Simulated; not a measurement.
Results of a calculation; reference values are marked as such.
Species: Ce III. Configuration: [Xe] 4f2. Code: a radial shooting solver on a logarithmic mesh with Libxc functionals. Model: scalar-relativistic Kohn-Sham, SCAN, spin-unpolarised, spherical densities, finite nucleus; meta-GGA in the generalised Kohn-Sham scheme; Fermi nuclear charge, rms radius 4.8771 fm.

Unscreened Slater integrals over Kohn-Sham orbitals (hartree).

| integral | value |
|---|---|
| F0(4f,4f) | 0.77936 |
| F2(4f,4f) | 0.35058 |
| F4(4f,4f) | 0.21624 |
| F6(4f,4f) | 0.15455 |
| F0(4f,5p) | 0.57402 |
| F2(4f,5p) | 0.22260 |
| G2(4f,5p) | 0.14248 |
| G4(4f,5p) | 0.10467 |
| F0(4f,5s) | 0.63546 |
| G3(4f,5s) | 0.15031 |
| F0(4f,4d) | 0.94065 |
| F2(4f,4d) | 0.42683 |
| F4(4f,4d) | 0.26747 |
| G1(4f,4d) | 0.50051 |
| G3(4f,4d) | 0.30885 |
| G5(4f,4d) | 0.21691 |
| F0(5p,5p) | 0.50330 |
| F2(5p,5p) | 0.27205 |
| F0(5p,5s) | 0.53680 |
| G1(5p,5s) | 0.36033 |
| F0(5p,4d) | 0.62903 |
| F2(5p,4d) | 0.17748 |
| G1(5p,4d) | 0.050676 |
| G3(5p,4d) | 0.048954 |
| F0(5s,5s) | 0.58027 |
| F0(5s,4d) | 0.71017 |
| G2(5s,4d) | 0.078113 |
| F0(4d,4d) | 1.2012 |
| F2(4d,4d) | 0.61145 |
| F4(4d,4d) | 0.40858 |

Derived for the open shells (J is the average intra-shell exchange parameter used in DFT+U). 4f: F4/F2 = 0.617, F6/F2 = 0.441, J = (286 F2 + 195 F4 + 250 F6)/6435 = 0.02814 hartree.

Timing: the calculation behind this took 0.13 s of wall time on one thread (processor not recorded).
